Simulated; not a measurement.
Mean bond length (Å) of eight silicon and germanium compounds: PBE-D3(BJ) beside PBE0-D3(BJ), computed with an electronic-structure code for isolated molecules in the bases named; differences from unrounded values. The eight are the first of their class met in an unordered collection, after screening for sound electronic states; none was chosen by its value. Each level has its own optimised geometry.

```json
[
 {"molecule": "CH₉ClOSi₃, SMILES C[SiH2]O[Si@H]([SiH3])Cl", "basis": "def2-SVP", "PBE0-D3(BJ)": "1.562"},
 {"molecule": "Ge(OH)2(SH)2 (GeH4O2S2), SMILES [OH][Ge]([OH])([SH])[SH]", "basis": "def2-SVP", "PBE0-D3(BJ)": "1.573"},
 {"molecule": "CH₄ClNOSi₂, SMILES C1O[Si@H](Cl)[SiH2]N=1", "basis": "def2-SVP", "PBE0-D3(BJ)": "1.607"},
 {"molecule": "Ge(H)(Me)2(OH) (C2H8GeO), SMILES [GeH]([OH])([CH3])[CH3]", "basis": "def2-SVP", "PBE0-D3(BJ)": "1.345"},
 {"molecule": "FH6NOSi2, SMILES [SiH2](O[SiH2]N)F", "basis": "def2-SVP", "PBE0-D3(BJ)": "1.462"},
 {"molecule": "FH5OSi3, SMILES F[SiH]1[SiH2]O[SiH2]1", "basis": "def2-SVP", "PBE0-D3(BJ)": "1.722"},
 {"molecule": "Si(Me)(OH)(NH2)2 (CH₈N₂OSi), SMILES C[Si](N)(N)O", "basis": "def2-SVP", "PBE0-D3(BJ)": "1.276"},
 {"molecule": "C2H6F2Si, SMILES F[Si@@H](C)CF", "basis": "def2-SVP", "PBE0-D3(BJ)": "1.377"}
]
```

Problem. Estimate the PBE-D3(BJ) values and say how PBE-D3(BJ) differs from PBE0-D3(BJ) over the set. (Estimate from the structure and the level; the computed values follow.)

Solution. 
| molecule | PBE-D3(BJ) | difference |
|---|---|---|
| CH₉ClOSi₃, SMILES C[SiH2]O[Si@H]([SiH3])Cl | 1.574 | 0.012 |
| Ge(OH)2(SH)2 (GeH4O2S2), SMILES [OH][Ge]([OH])([SH])[SH] | 1.592 | 0.018 |
| CH₄ClNOSi₂, SMILES C1O[Si@H](Cl)[SiH2]N=1 | 1.621 | 0.013 |
| Ge(H)(Me)2(OH) (C2H8GeO), SMILES [GeH]([OH])([CH3])[CH3] | 1.357 | 0.012 |
| FH6NOSi2, SMILES [SiH2](O[SiH2]N)F | 1.475 | 0.013 |
| FH5OSi3, SMILES F[SiH]1[SiH2]O[SiH2]1 | 1.735 | 0.013 |
| Si(Me)(OH)(NH2)2 (CH₈N₂OSi), SMILES C[Si](N)(N)O | 1.287 | 0.011 |
| C2H6F2Si, SMILES F[Si@@H](C)CF | 1.387 | 0.011 |
PBE-D3(BJ) lies below PBE0-D3(BJ) in 0 and above it in 8 of the eight; the mean signed difference is 0.013 and the largest 0.018 Å.
